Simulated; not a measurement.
**A geometry optimisation of CH3Cl2Pb− with r2SCAN-D4/def2-SVPD**

The starting geometry of this gas-phase triplet was optimised with GFN2-xTB as a singlet; its bonds are those of `[CH3][Pb-]([Cl])[Cl]`.

```xyz
7

C    -1.0335   -0.0017   -0.0103
Cl    2.0461   -2.0967    0.2890
Cl    2.0354    2.1053    0.2882
Pb    1.1617    0.0017   -0.9830
H    -1.7825   -0.1448   -0.7900
H    -1.2610    0.9334    0.4912
H    -1.1663   -0.7973    0.7148
```

Problem. Predict what becomes of its bonds when it is optimised with r2SCAN-D4/def2-SVPD.

Solution. It falls apart into Cl2Pb + CH3 (formulas without charges). Contacts that open: C1–Pb4 (2.40 → 3.41 Å).

The energy falls by 1.34 eV over 47 steps:

```
step  E − E(last) (eV)
   1             1.339
   6             0.147
  11             0.111
  16             0.063
  21             0.061
  27             0.061
  32             0.056
  37             0.018
  42             0.000
  47             0.000
```

Final geometry (Å):

```json
{"atom": "C", "x (Å)": "-1.7661", "y (Å)": "0.2924", "z (Å)": "0.0753"}
{"atom": "Cl", "x (Å)": "3.9066", "y (Å)": "-1.8339", "z (Å)": "-0.3121"}
{"atom": "Cl", "x (Å)": "1.7318", "y (Å)": "1.6640", "z (Å)": "0.1663"}
{"atom": "Pb", "x (Å)": "1.3969", "y (Å)": "-0.9644", "z (Å)": "-0.1502"}
{"atom": "H", "x (Å)": "-2.1595", "y (Å)": "0.0085", "z (Å)": "-0.9004"}
{"atom": "H", "x (Å)": "-0.9916", "y (Å)": "1.0578", "z (Å)": "0.1534"}
{"atom": "H", "x (Å)": "-2.1181", "y (Å)": "-0.2244", "z (Å)": "0.9677"}
```

The end wasn't checked by frequencies. Open shells are spin-unrestricted. The triplet needn't be the ground state. Atoms past krypton carry core potentials, without spin–orbit terms. Run with an electronic-structure code, 98 s on 8 threads of Intel(R) Xeon(R) 6975P-C (Granite Rapids) (shared host).
